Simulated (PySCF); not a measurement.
Point groups of optimised structures. Method: PBE0/pcSseg-1 in PySCF (dipole) on a GFN2-xTB geometry, gas phase. The symmetry is that of the one conformer found, every atom within 0.08 Å of its image; none is proved a minimum here.

(1) Point group, rotor type and polarity of `[CH2:1]=[CH:2][C@H:3]([CH3:4])[SiH2:5][NH:6][CH2:7][CH3:8]` with C1–C2–C3–C4 -142°, C2–C3–Si5–N6 54°, C3–Si5–N6–C7 177°, Si5–N6–C7–C8 -151°?

(2) Point group, rotor type and polarity of `FCl` (chlorine monofluoride)?

(3) `[CH:1]#[C:2][c:3]1[cH:4][cH:5][cH:6][c:7]([O:8][CH3:9])[cH:10]1` with C6–C7–O8–C9 180°, H–C9–O8–C7 61° (nearest H): symmetry, top, dipole?

Results:

(1) C1; near-prolate asymmetric top; symmetry number 1; this conformer is chiral (no improper operation); dipole 0.85 D; A, B, C = 2563, 819.3, 775.7 MHz.

(2) C∞v; linear; symmetry number 1; dipole 1.18 D, along the axis.

(3) Cs; asymmetric top; symmetry number 1; 2 operations, which sort the 18 atoms into 17 sets; dipole 1.19 D, in the ab plane, which is the mirror; A, B, C = 2245, 997.3, 693.5 MHz; heavy atoms equivalent by symmetry: none.

Timing: 3 timed runs behind this (PBE0/pcSseg-1 NMR shielding; inputs of 2 to 23 atoms) took 1.8 s to 2.4 min of wall time each, on one thread of Arm Neoverse N1 or Intel Xeon at 2.5 GHz (where recorded). Some hosts were shared with other jobs, which can slow a run.
